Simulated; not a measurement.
Values are calculated unless marked as measured or tabulated.
The lawrencium ion Lr+ inside a hard spherical wall (all orbitals vanish at R), configuration held at [Rn] 5f14 7s2 and not refilled when levels cross. Level of theory: scalar-relativistic Kohn-Sham, LDA (Slater exchange, VWN5 correlation), spin-polarised, spherical densities, point nucleus (a radial shooting solver on a logarithmic mesh with Libxc functionals). Eigenvalues in eV for spin up, with the zero of energy where the potential of the charges vanishes at infinity; a dash marks a level that is unbound or too diffuse for the functional's potential to be trusted. A positive occupied level is held by the wall or, in an anion where self-interaction has pushed it up, behind a barrier. The pressure on the wall is -dE/dV.

\begin{tabular}{lrrrrrrrrr}
R (bohr) & E (hartree) & kinetic (hartree) & e(6s) & e(6p) & e(5f) & e(7s) & e(6d, empty) & e(7p, empty) & pressure (GPa) \\ \hline
free & -37531.0474 & 47008.445 & -79.455 & -38.063 & -19.927 & -11.774 & -8.340 & -6.076 & 0 \\
15 & -37531.0474 & 47008.445 & -79.455 & -38.063 & -19.927 & -11.774 & -8.340 & -6.076 & < 0.0001 \\
12 & -37531.0474 & 47008.445 & -79.455 & -38.063 & -19.926 & -11.774 & -8.340 & -6.071 & < 0.0001 \\
10 & -37531.0473 & 47008.446 & -79.450 & -38.058 & -19.922 & -11.769 & -8.334 & -6.031 & 0.00264 \\
8 & -37531.0458 & 47008.466 & -79.379 & -37.989 & -19.851 & -11.704 & -8.263 & -5.735 & 0.0882 \\
7 & -37531.0404 & 47008.521 & -79.207 & -37.823 & -19.680 & -11.526 & -8.088 & -5.179 & 0.482 \\
6 & -37531.0186 & 47008.695 & -78.752 & -37.387 & -19.227 & -10.964 & -7.595 & -3.764 & 2.58 \\
5 & -37530.9346 & 47009.227 & -77.687 & -36.383 & -18.159 & -9.244 & -6.299 & -0.102 & 14.4 \\
3 & -37528.7352 & 47020.062 & -67.193 & -26.149 & -6.842 & 19.236 & 10.013 & 45.493 & 1090 \\
2.5 & -37524.9077 & 47037.202 & -56.143 & -13.596 & 5.716 & 55.849 & 29.301 & 95.335 & 4820 \\
\end{tabular}

Cost: 10 timed runs behind this needed 0.36 to 0.41 s of wall time each (median 0.39 s), on one thread (processor not recorded).
